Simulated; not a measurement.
The selenium ion Se4+, configuration [Ar] 3d10 4s2. All-electron calculation, Dirac Kohn-Sham, PBE, spin-unpolarised, spherical densities, finite nucleus; Fermi nuclear charge, rms radius 4.14 fm. Program: a radial shooting solver on a logarithmic mesh with Libxc functionals.

Spin-orbit splittings of the eigenvalues, e(l+1/2) - e(l-1/2), with zeta = 2 splitting/(2l+1) and mean radii in bohr:

shell  occ.  splitting (eV)  zeta (eV)  <r> j=l-1/2  <r> j=l+1/2
2p        6           41.78      27.85       0.1685       0.1723
3p        6           5.889      3.926       0.5814       0.5918
3d       10          0.9051     0.3620       0.6212       0.6252
4p        0          0.6743     0.4495        1.780        1.803

Time and hardware: the calculation behind this took 0.13 s of wall time on one thread (processor not recorded).
